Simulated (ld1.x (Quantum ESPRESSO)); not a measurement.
## Ga: ultrasoft pseudisation with LDA (PZ), scalar-relativistic reference atom.

| Property | Result |
| --- | --- |
| Element | Ga |
| Generator | ld1.x (Quantum ESPRESSO) 7.5 |
| Type | ultrasoft |
| Functional | LDA (PZ) |
| Relativity | scalar-relativistic |
| Frozen core | [Ar] 3d10 |
| Valence charge | 3 |
| Reference configuration | 4s2 4p1 |
| Partial waves | 4s (bound): rcut 1.25, rcutus 1.45 bohr; 4s channel at 3 Ry: rcut 1.25, rcutus 1.45 bohr; 4p (bound): rcut 2.00, rcutus 2.50 bohr; 4p channel at 1.45 Ry: rcut 2.00, rcutus 2.50 bohr |
| Local potential | all-electron potential smoothed inside 1.10 bohr (lloc = -2) |
| Core correction | a·sin(br)/r model core inside 1.25 bohr |
| Augmentation charge | built from norm-conserving waves at rcut, not smoothed further |

All-electron outer shells of the reference configuration (LDA (PZ), scalar-relativistic, ld1.x):

| shell | level (eV) | outermost node (bohr) | outermost maximum (bohr) |
| --- | --- | --- | --- |
| 3p | -98.65 | 0.24 | 0.56 |
| 3d | -19.40 | – | 0.53 |
| 4s | -9.17 | 0.81 | 1.87 |
| 4p | -2.74 | 0.87 | 2.53 |

(1) Is a potential produced?

## Answers

(1) No. ld1.x (Quantum ESPRESSO) 7.5 stopped with "run_pseudo: Errors in PS-KS equation": the pseudo-atom solver did not find the valence states with the expected number of nodes, which is the usual sign of a ghost state. Before that it printed "Warning: n=1, l=0 expected 0 nodes, found 1".

Cost: the calculation behind this lasted 0.44 s of wall time on one thread (processor not recorded).
